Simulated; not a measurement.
Pa LXVI, configuration [Ar] 3d8 (the NIST ground configuration). Method: scalar-relativistic Kohn-Sham, BLYP, spin-unpolarised, spherical densities, point nucleus; computed with a radial shooting solver on a logarithmic mesh with Libxc functionals.

Normalised radial functions P(r) = r R(r), r in bohr:

| r | 2p |
|---|---|
| 0.0007593 | 0.0245 |
| 0.0008493 | 0.0293 |
| 0.0009424 | 0.0346 |
| 0.001054 | 0.0414 |
| 0.00117 | 0.0489 |
| 0.001308 | 0.0585 |
| 0.001452 | 0.0691 |
| 0.001624 | 0.0826 |
| 0.001802 | 0.0976 |
| 0.002015 | 0.1166 |
| 0.002236 | 0.1375 |
| 0.002481 | 0.1621 |
| 0.002775 | 0.1934 |
| 0.003079 | 0.2277 |
| 0.003444 | 0.2712 |
| 0.003821 | 0.3187 |
| 0.004274 | 0.3786 |
| 0.004743 | 0.4437 |
| 0.005305 | 0.5253 |
| 0.005886 | 0.6132 |
| 0.006584 | 0.7227 |
| 0.007306 | 0.8395 |
| 0.008171 | 0.9833 |
| 0.009067 | 1.1348 |
| 0.01006 | 1.3046 |
| 0.01125 | 1.5088 |
| 0.01249 | 1.7183 |
| 0.01397 | 1.9643 |
| 0.0155 | 2.2100 |
| 0.01733 | 2.4897 |
| 0.01923 | 2.7587 |
| 0.02151 | 3.0510 |
| 0.02387 | 3.3163 |
| 0.0267 | 3.5841 |
| 0.02963 | 3.8038 |
| 0.03287 | 3.9828 |
| 0.03677 | 4.1153 |
| 0.0408 | 4.1694 |
| 0.04563 | 4.1414 |
| 0.05063 | 4.0285 |
| 0.05664 | 3.8113 |
| 0.06284 | 3.5258 |
| 0.07029 | 3.1415 |
| 0.07799 | 2.7321 |
| 0.08724 | 2.2612 |
| 0.0968 | 1.8227 |
| 0.1083 | 1.3778 |
| 0.1201 | 1.0116 |
| 0.1333 | 0.7048 |
| 0.1491 | 0.4476 |
| 0.1654 | 0.2747 |
| 0.1851 | 0.1498 |
| 0.2053 | 0.0786 |
| 0.2297 | 0.0355 |
| 0.2548 | 0.0154 |
| 0.285 | 0.0055 |
| 0.3163 | 0.0019 |
| 0.3538 | 0.0005 |
| 0.3925 | 0.0001 |
| 0.4391 | 0.0000 |
| 0.4872 | 0.0000 |

2p: eigenvalue -21889 eV, 0 radial nodes, <r> = 0.0539 bohr, 90 % of the charge inside 0.0880 bohr.

The run behind this took 0.11 s of wall time on one thread (processor not recorded).
